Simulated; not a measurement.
Excited configurations of At LV: one electron is placed in a higher orbital outside [Ar] 3d10 4s2. The ground configuration is [Ar] 3d10 4s2 4p1. All-electron calculation, scalar-relativistic Kohn-Sham, LDA (Slater exchange, Perdew-Wang correlation), spin-polarised, spherical densities, finite nucleus; open shells are filled with parallel spins first (spin-orbit coupling, left out, can overturn this in heavy ions); Fermi nuclear charge, rms radius 5.5391 fm. Program: a radial shooting solver on a logarithmic mesh with Libxc functionals. Excitation = E - E(ground); binding = E(ion) - E, where the ion is the core of charge +55; n* = 55/sqrt(2 binding) in atomic units.

4d: excitation (eV) 272.84; binding (eV) 2971.8; eigenvalue (eV) -2939.4; <r> (bohr) 0.3269
5p: excitation (eV) 1273.4; binding (eV) 1971.2; eigenvalue (eV) -1954.7; <r> (bohr) 0.5545
5d: excitation (eV) 1404.4; binding (eV) 1840.2; eigenvalue (eV) -1823.4; <r> (bohr) 0.5582
5f: excitation (eV) 1511.6; binding (eV) 1733.0; eigenvalue (eV) -1714.7; <r> (bohr) 0.5372
6s: excitation (eV) 1844.6; binding (eV) 1400.0; eigenvalue (eV) -1389.1; <r> (bohr) 0.8040
6p: excitation (eV) 1918.1; binding (eV) 1326.5; eigenvalue (eV) -1316.0; <r> (bohr) 0.8309
6d: excitation (eV) 1990.7; binding (eV) 1253.9; eigenvalue (eV) -1243.3; <r> (bohr) 0.8433
6f: excitation (eV) 2049.0; binding (eV) 1195.6; eigenvalue (eV) -1184.5; <r> (bohr) 0.8295
7s: excitation (eV) 2246.2; binding (eV) 998.35; eigenvalue (eV) -990.84; <r> (bohr) 1.126
7d: excitation (eV) 2335.4; binding (eV) 909.19; eigenvalue (eV) -901.96; <r> (bohr) 1.183

The Delta-SCF ionisation energy is 3244.6 eV (NIST Atomic Spectra Database: 3388 eV, theoretical). Self-interaction in the functional shifts the binding energies and quantum defects, so they are the method's values and not measured ones. Open shells are spherical and high-spin; term and fine-structure splittings are not resolved. Spin-orbit splitting is averaged out at the scalar-relativistic level.

Run times: 12 timed runs behind this took 0.19 to 0.21 s of wall time each (median 0.2 s), on one thread (processor not recorded).
